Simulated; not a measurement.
Reactions of C3H6AlI, SMILES `[CH3][AlH][CH]=CI`.

Computed with an electronic-structure code on PBE0-D4/def2-TZVP structures; ΔE is electronic, products minus reactants. CCSD(T)/CBS is the MP2 limit (def2-TZVPP, def2-QZVPP) plus CCSD(T) − MP2 in def2-TZVPP, frozen cores. This one scheme is used for every species, atoms too. Double bonds are as drawn, so ΔE can hold a change between cis and trans. Open shells (•) are unrestricted, without spin–orbit coupling. Spin–orbit coupling would lower the free atoms: a little for Al, C; strongly for I. def2 core potentials past Kr. Bonds to Br, I, Te are less sure, by a few kJ/mol each and by 10 to 20 or more in all where they break to atoms, as the def2 sets lack core-valence functions. Scalar relativity is left out up to krypton. Each species was taken in one conformer, which may not be the lowest. Close contacts that the SMILES don't draw, and that count in the energies: Al···I 2.87 Å in `I[CH2][Al]1[CH2][CH2]1`.

```tsv
reaction	MP2/CBS(def2) (eV)
`[CH3][AlH]/[CH]=C/I` + H₂O → `O/C=C\I` + `[CH3][AlH2]`	0.89
`[CH3][AlH]/[CH]=C/I` + `BO` → `B[O][AlH][CH3]` + `C=CI`	-1.24
`[CH3][AlH]/[CH]=C/I` + H₂ → `C=[CH][AlH][CH3]` + HI	-0.32
`[CH3][AlH]/[CH]=C/I` → `I[CH2][Al]1[CH2][CH2]1`	0.78
`[CH3][AlH]/[CH]=C/I` + `BC=C` → `B[C](=C)[AlH][CH3]` + `C=CI`	0.21
`[CH3][AlH]/[CH]=C/I` + HBr → `Br/C=C/I` + `[CH3][AlH2]`	0.82
`[CH3][AlH]/[CH]=C/I` + `[SiH3][TeH]` → `[CH3][AlH][Te][SiH3]` + `C=CI`	-1.24
`[CH3][AlH]/[CH]=C/I` + `C#CO` → `C#C[O][AlH][CH3]` + `C=CI`	-1.47
`[CH3][AlH]/[CH]=C/I` → Al• + 3 C• + 6 H• + I•	41.04
`[CH3][AlH]/[CH]=C/I` + `C[SiH2]N` → `[CH3][AlH][NH][SiH2]C` + `C=CI`	-0.91
```

Question: Give the CCSD(T)/CBS values in the same order. (Estimate.)

Answer: the program gave: 0.82, -1.26, -0.46, 0.84, 0.20, 0.83, -1.17, -1.47, 40.40, -0.93 eV.

Largest T1 diagnostic: 0.018, for Al•.

Wall-clock times of runs on species here (2 to 15 atoms): PBE0-D4/def2-TZVPP single point (21 runs), 0.05 to 5.5 s each; PBE0-D4/def2-TZVP relaxation (21 runs), 0.15 s to 1.7 min each; MP2/def2-QZVPP single point (14 runs), 5.5 to 40 s each; PBE0-D4/def2-TZVP vibrational analysis (17 runs), 0.15 s to 3.7 min each. They ran on 2 to 4 threads of various AMD EPYC, Arm Neoverse and Intel Xeon processors (where recorded). Some hosts were shared, so the times are rough. The program was a development build.
